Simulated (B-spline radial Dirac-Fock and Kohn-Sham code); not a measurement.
Th⁺: non-radiative channels of the N2 vacancy

System: the Th⁺ ion, configuration [Rn] 6d1 7s2, inside a Watson sphere of charge -1 and radius 2.4 Å (a model of the Madelung potential; inside it an electron's potential energy is raised by 6.0 eV).

These are calculated numbers from a B-spline atomic structure program; the model is independent-particle radiative and Coulomb Auger rates from relativistic LDA hole-state orbitals, with Dirac-Fock energies. Kinetic energies are configuration averages from the vacuum level; the two-hole energies are estimated from single-hole states.

```
transition  kinetic energy (eV)  width (meV)  share (%)
   N2-N4N6                68.19         1420       10.6
   N2-N4N7                74.19         3320       24.9
   N2-N5N6                103.1          701        5.3
   N2-N4O1                123.9          730        5.5
   N2-N4O2                187.8          586        4.4
   N2-N5O2                225.1          480        3.6
   N2-N4O3                235.5          758        5.7
   N2-N4O4                333.2          414        3.1
   N2-N4O5                340.0          624        4.7
   N2-N7O2                570.8          603        4.5
```

Coster-Kronig rates are the weakest part of this model and often come out 1.5 to 2.5 times too large. Super-Coster-Kronig decay this fast strains the one-particle picture, and such widths tend to come out too large. The listed channels hold 72 % of the non-radiative rate. Summed by principal shells, of 13.4 eV in all: NNO 46.2 %, NNN 44.3 %, NNP 6.0 %, NOO 2.6 %, NOP 0.5 %, NNQ 0.3 %.
